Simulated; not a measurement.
Computed with PBE-D3(BJ)/def2-SVP. All species are isolated molecules in the gas phase: H-terminated zinc-blende SiC rods along [110], built of face-fused cages in which Si and C alternate.

Reference species: C7Si7H20 rod of 2 cages (neutral, multiplicity 1).

```json
{
 "HOMO–LUMO gap": "5.72 eV",
 "dipole_moment": "1.74 D",
 "vertical ionisation energy (Delta-SCF)": "8.35 eV"
}
```

After one change: the HOMO–LUMO gap drops by 1.22 eV; the dipole moment rises by 4.34 D; the vertical ionisation energy (Delta-SCF) drops by 1.19 eV.

**Question.** What was changed between the two runs? The new species is one of these.
A. C23Si23H52 rod of 10 cages
B. C11Si11H28 rod of 4 cages
C. C15Si15H36 rod of 6 cages
D. C19Si19H44 rod of 8 cages

**Answer.** D, C19Si19H44 rod of 8 cages
